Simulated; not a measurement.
Species: Cl. Configuration: [Ne] 3s2 3p(up 2.875, down 2.125) (fractional occupations, a model configuration). All-electron calculation, scalar-relativistic Kohn-Sham, BLYP, spin-polarised, spherical densities, finite nucleus; Fermi nuclear charge, rms radius 3.3654 fm. Program: a radial shooting solver on a logarithmic mesh with Libxc functionals.

Unscreened Slater integrals over Kohn-Sham orbitals (hartree). They are taken over the spin-up orbitals.

| integral | value |
|---|---|
| F0(3p,3p) | 0.49556 |
| F2(3p,3p) | 0.24376 |
| F0(3p,3s) | 0.53746 |
| G1(3p,3s) | 0.34868 |
| F0(3p,2p) | 0.68749 |
| F2(3p,2p) | 0.10971 |
| G0(3p,2p) | 0.042952 |
| G2(3p,2p) | 0.042878 |
| F0(3s,3s) | 0.59034 |
| F0(3s,2p) | 0.79063 |
| G1(3s,2p) | 0.057332 |
| F0(2p,2p) | 2.2538 |
| F2(2p,2p) | 1.0450 |

Derived for the open shells (J is the average intra-shell exchange parameter used in DFT+U). 3p: J = F2/5 = 0.04875 hartree.

The run behind this took 0.28 s of wall time on one thread (processor not recorded).
